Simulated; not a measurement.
Two isomers of C2H5GeN: A = `[CH3][GeH2][C]#N`, B = `[CH]1=N[CH2][GeH2]1`.

Isolated molecules relaxed with PBE0-D4/def2-TZVP; ΔE leaves out vibrations. CCSD(T)/CBS is the MP2 limit (def2-TZVPP, def2-QZVPP) plus CCSD(T) − MP2 in def2-TZVPP, frozen cores. Functionals use def2-TZVPP. B3LYP here is the variant with VWN-RPA as its local correlation; programs differ in this. For Ge outer-core shells are correlated without core-valence functions, which leaves a few kJ/mol of doubt a bond. Scalar relativity is left out up to krypton.

Problem. Which is lower in electronic energy at CCSD(T)/CBS, and by how much? (Best estimate.)

Solution. The program gave: A, by 162.9 kJ/mol.

Problem. Give E(B) − E(A) in kJ/mol with ωB97M-V, CCSD(T)/def2-SVP, B3LYP-D4, MP2/def2-TZVPP, CCSD(T)/def2-TZVPP, CCSD/def2-TZVPP, r2SCAN-D4. (An estimate is asked.)

Solution. The program gave: ωB97M-V 160.7, CCSD(T)/def2-SVP 174.0, B3LYP-D4 160.6, MP2/def2-TZVPP 180.1, CCSD(T)/def2-TZVPP 171.5, CCSD/def2-TZVPP 176.6, r2SCAN-D4 151.6. None reverses the order clearly.

Problem. Does the order hold for the free energy at 298.15 K (harmonic terms from PBE0-D4)? (Best estimate.)

Solution. The program gave: Yes: G(B) − G(A) = +173.1 kJ/mol.

Largest T1 diagnostic: 0.012.

In def2-TZVPP, CCSD(T) changes the Hartree–Fock value by −30.0 kJ/mol (the triples alone add −5.1 kJ/mol) and MP2 changes it by −21.3 kJ/mol. From BLYP to BHLYP (50 % exact exchange), in def2-TZVPP and without D4, E(B) − E(A) moves by +6.4 kJ/mol.

Wall times of runs on species here (9 atoms): PBE0-D4/def2-TZVPP single point (2 runs), 1.9 to 4.7 s each; B97M-V/def2-TZVPP single point (2 runs), 5.5 to 8 s each; PBE0-D4/def2-TZVP relaxation (2 runs), 11 to 23 s each; PBE0-D4/def2-TZVP vibrational analysis (2 runs), 68 s to 4.5 min each. They ran on 2 threads of AMD EPYC 9B45 (where recorded). Some hosts were shared, so the times are rough. The program was a development build.
